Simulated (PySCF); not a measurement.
Match the calculated data to a structure.

All candidates are C6H9FSSi.

* 13C NMR: chemical shifts (computed TMS as zero) by class: 175.5 (1 C), 126.4 (1 C), 109.4 (1 C), 80.9 (1 C), 20.9 (1 C), 6.1 (1 C) ppm [GIAO PBE0/pcSseg-1]
* Dipole: 2.04 D [PBE0/pcSseg-1]
* Rotational structure: rotational constants A, B, C: 2.416, 0.505, 0.456 GHz [GFN2-xTB]
* 1H NMR: chemical shifts (computed TMS as zero) by class: 5.14 (2 H), 2.26 (3 H), 1.98 (3 H), 0.21 (1 H) ppm [GIAO PBE0/pcSseg-1]
* NMR, other nuclei: isotropic shieldings of nuclei other than C and H, by class: 268 (1 F), 392 (1 Si), 747 (1 S) ppm [GIAO PBE0/pcSseg-1]

Electronic properties: PySCF, gas phase, density fitting. Levels stand in brackets. The structure is a single GFN2-xTB conformer in the gas phase; no vibrational or solvent corrections. NMR values are class means; diastereotopic atoms form classes of their own.

Question: Which candidate is it?
A. `C#C[C@@H]1CSC[C@H](F)[SiH2]1`
B. `CC#C/C(C)=C(\F)[SiH2]S`
C. `C#C[C@@H]1C[C@]1(CF)S[SiH3]`
D. `CSC1=CC=C(CF)[SiH2]1`

Answer: B. It is `CC#C/C(C)=C(\F)[SiH2]S`. Numbering: `[CH3:1][C:2]#[C:3]/[C:4]([CH3:5])=[C:6](\[F:7])[SiH2:8][SH:9]`. Its formula, C6H9FSSi, gives 3 degrees of unsaturation: 0 rings and 3 π bonds in the structure found. 6 carbons fall into 6 classes; from least to most shielded: vinylic C–F carbon [C6] (175.5 ppm), fully substituted alkene carbon [C4] (126.4 ppm), alkyne carbon [C2] (109.4 ppm), alkyne carbon [C3] (80.9 ppm), allylic carbon [C5] (20.9 ppm), propargylic carbon [C1] (6.1 ppm). Hydrogen classes from least to most shielded: 2 H on an SiH2 silicon, Si8 (5.14 ppm), 3 H on a propargylic carbon, C1 (2.26 ppm), 3 H on an allylic carbon, C5 (1.98 ppm), 1 H on a sulfur bonded to Si and H, S9 (0.21 ppm). The other shieldings belong to: 268 ppm, vinyl fluorine [F7]; 392 ppm, SiH2 silicon [Si8]; 747 ppm, sulfur bonded to Si and H [S9]. The optimised geometry has point group C1 and is an asymmetric top.

The others, at the same levels:
- `C#C[C@@H]1C[C@]1(CF)S[SiH3]` fails: its computed 13C shifts are 98.3 (1 C), 88.6 (1 C), 76.1 (1 C), 38.9 (1 C), 27.2 (1 C), 16.0 (1 C) ppm, 1H shifts are 5.52 (1 H), 4.75 (3 H), 4.18 (1 H), 1.94 (1 H), 1.39 (1 H), 1.12 (1 H), 1.07 (1 H) ppm and rotational constant A is 1.299 GHz (against 2.416 GHz).
- `CSC1=CC=C(CF)[SiH2]1` fails: its computed 13C shifts are 157.5 (1 C), 146.0 (1 C), 145.7 (1 C), 138.1 (1 C), 88.5 (1 C), 23.6 (1 C) ppm, 1H shifts are 6.73 (1 H), 6.65 (1 H), 5.75 (2 H), 4.72 (2 H), 2.32 (3 H) ppm and rotational constant A is 2.711 GHz (against 2.416 GHz).
- `C#C[C@@H]1CSC[C@H](F)[SiH2]1` fails: its computed 13C shifts are 87.5 (1 C), 86.8 (1 C), 76.0 (1 C), 41.4 (1 C), 41.4 (1 C), 21.8 (1 C) ppm, 1H shifts are 4.78 (1 H), 4.40 (1 H), 4.00 (1 H), 3.16 (1 H), 2.94 (1 H), 2.85 (1 H), 2.54 (1 H), 2.27 (1 H), 1.59 (1 H) ppm and rotational constant A is 1.687 GHz (against 2.416 GHz).

Each candidate is one conformer, not necessarily the lowest. The conformers computed, where there is a choice (atom-mapped SMILES and torsion angles):
- `[CH3:1][C:2]#[C:3]/[C:4]([CH3:5])=[C:6](\[F:7])[SiH2:8][SH:9]`: C4–C6–Si8–S9 -59°, H–S9–Si8–C6 -47°
- `[CH:1]#[C:2][C@@H:3]1[CH2:4][C@:5]1([CH2:6][F:7])[S:8][SiH3:9]`: C4–C5–C6–F7 137°, C4–C5–S8–Si9 -147°
- `[CH3:1][S:2][C:3]1=[CH:4][CH:5]=[C:6]([CH2:7][F:8])[SiH2:9]1`: C1–S2–C3–C4 180°, C5–C6–C7–F8 -176°

The conformers of `C#C[C@@H]1CSC[C@H](F)[SiH2]1` aren't listed.

Time and hardware: 4 timed runs behind this (PBE0/pcSseg-1 NMR shielding; inputs of 18 atoms) took 67 to 92 s of wall time each, on one thread of Arm Neoverse N1 (where recorded). Some hosts were shared, so the times are rough.
